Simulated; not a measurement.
Computed with an electronic-structure code on PBE0-D4/def2-TZVP structures; ΔE is electronic, products minus reactants. CCSD(T)/CBS is the MP2 limit (def2-TZVPP, def2-QZVPP) plus CCSD(T) − MP2 in def2-TZVPP, frozen cores. This one scheme is used for every species. DFT in def2-TZVPP. One conformer a species, not always the lowest.

Reaction (hydrogenolysis of the Si–N bond): `N=C[SiH](N)F` + H₂ → `N=C[SiH2]F` + NH₃

`N=C[SiH](N)F`:

Z-matrix (Å, degrees):
```
Si
C 1 1.881
F 1 1.607 2 103.5
N 1 1.693 2 109.4 3 123.1
H 1 1.480 2 114.8 3 -115.5
N 2 1.270 1 124.7 3 -0.1
H 2 1.097 1 119.2 3 -179.4
H 4 1.006 1 122.0 2 160.9
H 4 1.007 1 122.3 2 -42.4
H 6 1.024 2 110.7 1 0.8
```

H₂:

Z-matrix (Å, degrees):
```
H
H 1 0.746
```

`N=C[SiH2]F`:

Cartesian coordinates in Å:
```
N -1.502 0.239 1.038
C -0.650 0.721 0.230
Si 0.787 -0.251 -0.499
F 0.674 -1.724 0.117
H -1.307 -0.745 1.241
H -0.782 1.775 -0.045
H 0.687 -0.345 -1.976
H 2.093 0.329 -0.105
```

NH₃:

```xyz
4

N    -0.040    0.098    0.261
H     0.725   -0.564    0.221
H    -0.862   -0.376   -0.090
H     0.176    0.842   -0.392
```

| level | ΔE (kJ/mol) | difference from CCSD(T)/CBS |
| --- | --- | --- |
| BLYP-D4 | 57.0 | 0.4 |
| r2SCAN-D4 | 59.2 | 2.6 |
| r2SCANh-D4 | 58.9 | 2.3 |
| BHLYP-D4 | 56.3 | -0.3 |
| B2PLYP | 53.6 | -3.0 |
| revPBE | 43.5 | -13.1 |
| r2SCAN0 | 56.8 | 0.2 |
| CAM-B3LYP | 53.3 | -3.3 |
| LC-ωPBE | 53.8 | -2.8 |
| MP2/def2-SVP | 53.6 | -3.0 |
| CCSD/def2-SVP | 44.1 | -12.5 |
| HF/def2-TZVPP | 43.1 | -13.5 |
| MP2/def2-TZVPP | 60.8 | 4.2 |
| HF/def2-QZVPP | 43.3 | -13.3 |
| SCS-MP2/def2-QZVPP | 56.8 | 0.2 |
| MP2/CBS(def2) | 62.9 | 6.3 |
| CCSD(T)/CBS | 56.6 | 0 |

Largest T1 diagnostic among the species: 0.012.

At CCSD(T), def2-SVP lies −10.6 kJ/mol from the extrapolated value and def2-TZVPP −2.1 kJ/mol. The D4 term adds +8.0 kJ/mol with B3LYP and +4.3 kJ/mol with PBE0; it sums over pairs of atoms, weighted by their polarisabilities, and B3LYP, whose exchange is more repulsive, gets the larger term.

B3LYP here is the variant with VWN-RPA as its local correlation; programs differ in this.

CCSD(T)/CBS has its own doubt, a few kJ/mol and more with outer-core shells, so smaller differences from it don't rank the levels.

Wall times of runs on species here (2 to 10 atoms): BLYP-D4/def2-TZVPP single point (4 runs), 0.1 to 2.3 s each on 2 to 4 threads; CCSD(T)/def2-SVP single point (4 runs), 0.1 to 4.3 s each on 2 to 4 threads; LC-wPBE/def2-TZVPP single point (3 runs), 0.75 to 2.8 s each on 2 to 4 threads; CCSD(T)/def2-QZVPP single point (2 runs), 0.15 to 10 s each on 2 threads; MP2/def2-QZVPP single point (2 runs), 21 to 22 s each on 2 to 4 threads; PBE0-D4/def2-TZVP vibrational analysis (4 runs), 0.15 s to 2 min each on 2 to 4 threads. They ran on various AMD EPYC and Arm Neoverse processors (where recorded). Some hosts were shared, so the times are rough. The program was a development build.
